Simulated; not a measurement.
Species: V+. Configuration: [Ar] 3d4 (the NIST ground configuration). Method: Dirac Kohn-Sham, BLYP, spin-unpolarised, spherical densities, point nucleus; open shells fill j = l - 1/2 first; computed with a radial shooting solver on a logarithmic mesh with Libxc functionals.

Unscreened Slater integrals over Kohn-Sham orbitals (hartree). Large and small components are both included. Empty in this configuration: 4s1/2.

\begin{tabular}{lr}
integral & value \\ \hline
F0(3d3/2,3d3/2) & 0.60796 \\
F2(3d3/2,3d3/2) & 0.26587 \\
F0(3d3/2,3p3/2) & 0.71631 \\
F2(3d3/2,3p3/2) & 0.32144 \\
G1(3d3/2,3p3/2) & 0.39851 \\
G3(3d3/2,3p3/2) & 0.23669 \\
F0(3d3/2,3p1/2) & 0.71875 \\
G1(3d3/2,3p1/2) & 0.39925 \\
F0(3d3/2,3s1/2) & 0.73714 \\
G2(3d3/2,3s1/2) & 0.29609 \\
F0(3d3/2,4s1/2) & 0.34599 \\
G2(3d3/2,4s1/2) & 0.064417 \\
F0(3p3/2,3p3/2) & 0.87675 \\
F2(3p3/2,3p3/2) & 0.43723 \\
F0(3p3/2,3p1/2) & 0.88057 \\
G2(3p3/2,3p1/2) & 0.43890 \\
F0(3p3/2,3s1/2) & 0.90842 \\
G1(3p3/2,3s1/2) & 0.60112 \\
F0(3p3/2,4s1/2) & 0.36385 \\
G1(3p3/2,4s1/2) & 0.022366 \\
F0(3p1/2,3p1/2) & 0.88444 \\
F0(3p1/2,3s1/2) & 0.91261 \\
G1(3p1/2,3s1/2) & 0.60402 \\
F0(3p1/2,4s1/2) & 0.36413 \\
G1(3p1/2,4s1/2) & 0.022098 \\
F0(3s1/2,3s1/2) & 0.94374 \\
F0(3s1/2,4s1/2) & 0.36609 \\
G0(3s1/2,4s1/2) & 0.015433 \\
F0(4s1/2,4s1/2) & 0.28281 \\
\end{tabular}

Time and hardware: the calculation behind this took 0.17 s on one thread (processor not recorded).
